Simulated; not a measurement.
Ionisation ladder of strontium, from Sr to Sr8+. Each ion is in the ground configuration listed by NIST, and IE = E(next ion) - E(this ion). Calculated with a radial shooting solver on a logarithmic mesh with Libxc functionals: Dirac Kohn-Sham, PBE, spin-unpolarised, spherical densities, finite nucleus; open shells are shared between the two j in proportion to 2j + 1; Fermi nuclear charge, rms radius 4.224 fm.

species,configuration,E (hartree),"IE, Delta-SCF (eV)",-e(HOMO) (eV),HOMO,<r> HOMO (bohr),"IE, NIST (eV)",kind,error (eV)
Sr,[Kr] 5s2,-3179.76593,5.885,3.526,5s1/2,4.33,5.695,exp.,+0.190
Sr+,[Kr] 5s1,-3179.54966,11.005,8.347,5s1/2,3.90,11.030,exp.,-0.025
Sr2+,[Kr],-3179.14522,43.278,36.129,4p3/2,1.56,42.884,exp.,+0.394
Sr3+,[Ar] 3d10 4s2 4p5,-3177.55479,57.337,49.746,4p3/2,1.50,56.280,semi-emp.,+1.057
Sr4+,[Ar] 3d10 4s2 4p4,-3175.44768,72.142,64.157,4p3/2,1.45,71,semi-emp.,+1.442
Sr5+,[Ar] 3d10 4s2 4p3,-3172.79651,87.600,79.265,4p3/2,1.41,88,theory,-0.400
Sr6+,[Ar] 3d10 4s2 4p2,-3169.57727,103.63,94.981,4p3/2,1.37,104,theory,-0.4
Sr7+,[Ar] 3d10 4s2 4p1,-3165.76912,120.13,111.22,4p3/2,1.33,121.2,semi-emp.,-1.1
Sr8+,[Ar] 3d10 4s2,-3161.35432,159.80,150.61,4s1/2,1.20,158.3,semi-emp.,+1.5

Reference values: NIST Atomic Spectra Database (exp. = measured, semi-emp. = semi-empirical, theory = theoretical value adopted there). Errors are taken from the NIST values before rounding. The ionisation energy per charge of the ion left behind rises most, in proportion, at Sr2+ ([Kr]), from 5.503 to 14.426 eV. Against the entries that are not theoretical the mean signed error is +1.1 % and the largest +3.3 %. Spin polarisation and multiplet splitting are left out, so open shells lie too high by an amount that depends on their filling. Sharing an open shell by 2j + 1 raises it above the true ground level by a part of the spin-orbit splitting, which enters the differences from NIST.

Beside tabulated values, note that spin-unpolarised runs miss the spin-polarisation part of the exchange energy of open shells.

Run times: 10 timed runs behind this took 0.08 to 3.6 s of wall time each (median 0.11 s), on one thread (processor not recorded).
